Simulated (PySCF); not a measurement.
CH5ClFNSi, SMILES NC[Si@H](F)Cl. Atoms are numbered in the order given.

```xyz
10

N     -2.5089     0.1649     0.8032
C     -1.4608    -0.5945     0.1093
Si     0.2459     0.1454     0.3454
F      0.1683     1.6905    -0.1657
Cl     1.6898    -0.8269    -0.7751
H     -2.3507     0.1788     1.8111
H     -2.5147     1.1371     0.4939
H     -1.6905    -0.6402    -0.9696
H     -1.4717    -1.6436     0.4531
H      0.6718     0.1874     1.7657
```
Charge 0, spin multiplicity 1.

Coordinates come from a B3LYP-D3(BJ)/def2-SVP optimisation. The structure was generated by enumeration; whether it is a known compound was not checked. The values are those of a single conformer.

Method: PBE/def2-TZVP (PySCF).

ESP charges are fitted to the potential on shells at 1.4 to 2.0 van der Waals radii. Atomic charges (e):

```csv
atom,Löwdin,IAO,ESP fit,meta-Löwdin
N1,-0.15,-0.56,-0.87,-0.48
C2,-0.47,-0.47,0.21,-0.37
Si3,-0.16,1.15,0.13,1.01
F4,0.01,-0.52,-0.17,-0.48
Cl5,0.23,-0.31,-0.12,-0.28
H6,0.15,0.25,0.35,0.22
H7,0.15,0.26,0.36,0.23
H8,0.15,0.17,0.06,0.14
H9,0.14,0.17,0.04,0.14
H10,-0.04,-0.14,0.00,-0.11
```

Computed Mayer and Wiberg (Löwdin basis) orders of the bonds:
| bond | Mayer | Wiberg |
|---|---|---|
| N1–C2 | 1.03 | 1.47 |
| C2–Si3 | 1.03 | 1.16 |
| Si3–F4 | 1.12 | 1.71 |
| Si3–Cl5 | 1.18 | 1.84 |
| N1–H6 | 0.93 | 0.96 |
| N1–H7 | 0.93 | 0.95 |
| C2–H8 | 0.92 | 0.86 |
| C2–H9 | 0.92 | 0.86 |
| Si3–H10 | 0.92 | 0.91 |
